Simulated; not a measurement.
Reaction (formal exchange of groups at the Si–B bond): `C[SiH](O)BO` + `FC(F)Cl` → `C[SiH](O)F` + `OBC(F)Cl`

Calculated with an electronic-structure code (gas phase, PBE0-D4/def2-TZVP geometries, no zero-point term in ΔE). CBS: MP2 limit from def2 TZ/QZ plus the TZ coupled-cluster correction, frozen cores. Functionals use def2-TZVPP. HSE06 is defined as in plane-wave codes. One conformer a species, not always the lowest.

`C[SiH](O)BO`:

Z-matrix (Å, degrees):
```
C
Si 1 1.862
H 1 1.093 2 110.1
H 1 1.092 2 110.9 3 -120.0
H 1 1.092 2 110.9 3 119.6
O 2 1.663 1 106.1 3 179.8
B 2 2.032 1 113.7 3 -57.7
H 2 1.501 1 108.9 3 61.8
H 6 0.958 2 117.0 1 175.2
O 7 1.354 2 118.6 1 31.2
H 7 1.210 2 123.0 1 -149.9
H 10 0.962 7 113.9 2 178.6
```

`FC(F)Cl`:

Cartesian coordinates in Å:
```
F 0.276 1.299 -0.241
C 0.038 -0.007 -0.106
F 1.184 -0.610 0.215
Cl -1.149 -0.266 1.171
H -0.350 -0.415 -1.040
```

`C[SiH](O)F`:

```xyz
9

C     0.388    0.789    0.750
Si   -0.042   -0.238   -0.729
O    -0.455   -1.773   -0.347
F    -1.267    0.484   -1.466
H     0.661    1.802    0.446
H     1.234    0.354    1.288
H    -0.456    0.864    1.441
H     1.058   -0.361   -1.707
H    -1.122   -1.921    0.323
```

`OBC(F)Cl`:

Z-matrix (Å, degrees):
```
C
B 1 1.589
Cl 1 1.786 2 105.0
F 1 1.375 2 111.4 3 -117.8
H 1 1.091 2 116.9 3 117.5
O 2 1.340 1 119.4 3 108.3
H 2 1.193 1 121.0 3 -70.8
H 6 0.965 2 112.7 1 1.7
```

```
             level  ΔE (kJ/mol)  difference from CCSD(T)/CBS
          HSE06-D4       -234.4                         21.4
            B2PLYP       -253.0                          2.8
             BHLYP       -255.8                          0.0
           LC-ωPBE       -240.5                         15.3
       HF/def2-SVP       -236.3                         19.5
     HF/def2-TZVPP       -255.8                          0.0
SCS-MP2/def2-TZVPP       -256.8                         -1.0
CCSD(T)/def2-TZVPP       -249.2                          6.6
     HF/def2-QZVPP       -258.0                         -2.2
    MP2/def2-QZVPP       -265.0                         -9.2
       CCSD(T)/CBS       -255.8                            0
```

Largest T1 diagnostic among the species: 0.013.

At CCSD(T), def2-SVP lies +30.2 kJ/mol from the extrapolated value and def2-TZVPP +6.7 kJ/mol. From r2SCAN to r2SCAN0 (25 % exact exchange), in def2-TZVPP and without D4, ΔE moves by −3.7 kJ/mol. Leaving LDA and LC-ωPBE aside and taking each functional with its dispersion term where it has one, the values, not all of them listed here, spread over 28.7 kJ/mol, from BHLYP-D4 to revPBE-D4. LDA lies −4.5 kJ/mol from PBE without D4.

CCSD(T)/CBS has its own doubt, a few kJ/mol and more with outer-core shells, so smaller differences from it don't rank the levels.

Wall times of runs on species here (5 to 12 atoms): HSE06-D4/def2-TZVPP single point, 1.9 s on 2 threads; PBE-D4/def2-TZVPP single point (4 runs), 1.6 to 3 s each on 2 to 4 threads; BHLYP-D4/def2-TZVPP single point (4 runs), 1.9 to 3.5 s each on 2 to 4 threads; CCSD(T)/def2-SVP single point (4 runs), 0.95 to 5.5 s each on 2 to 4 threads; PBE0-D4/def2-TZVP relaxation (4 runs), 13 to 48 s each on 2 to 4 threads; PBE0-D4/def2-TZVP vibrational analysis (4 runs), 28 s to 2.6 min each on 2 to 4 threads. They ran on Arm Neoverse V1 or Arm Neoverse V2 (where recorded). Some hosts were shared, and the program was a development build.
